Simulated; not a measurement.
One composition, many first guesses: C2H4F2Si2, drawn as F[SiH2]C1=C[Si@@H]1F. Multiplicity 1 throughout.

Atoms are numbered as in this geometry, which each start damages in one way:

```xyz
10

F      2.3724     0.9040    -1.2404
Si     1.6946    -0.1696    -0.1310
C     -0.1010     0.1912     0.0508
C     -1.1307     1.1449     0.4239
Si    -1.7203    -0.3943    -0.0925
F     -2.0160    -1.5048     1.1413
H      1.8680    -1.5482    -0.6118
H      2.3578    -0.0146     1.1720
H     -1.3748     2.1359     0.7896
H     -1.9500    -0.7446    -1.5019
```
Charge 0, spin multiplicity 1.

A. H9 moved onto Si5
B. H7 moved onto C4
C. bond C4-H9 stretched by 0.5 A

### Question
From which guess does PBE0/def2-TZVP, restricted reach the lowest energy?

### Answer
A (final structure: F[SiH2]C#C[SiH2]F; C2).

```tsv
	first stationary point	final structure	point group	ΔE (kcal/mol)
A	very flat minimum	F[SiH2]C#C[SiH2]F	C2	0.0
B	minimum	F/[SiH]=C1\C[Si@@H]1F	C1	23.5
C	minimum	same bonds	C1	4.1
```

ΔE is the electronic energy of the final structure above the lowest one found. Bonds are judged by distance (1.2 times the sum of covalent radii, 1.32 for bridging hydrogen, 1.5 where pieces are held stiffly; atoms across a flat four-ring of two O, N, S or halogen bridges, and doubly bridged s-block atoms, are not joined). An optimiser finds the nearest stationary point, so a lower structure may exist.
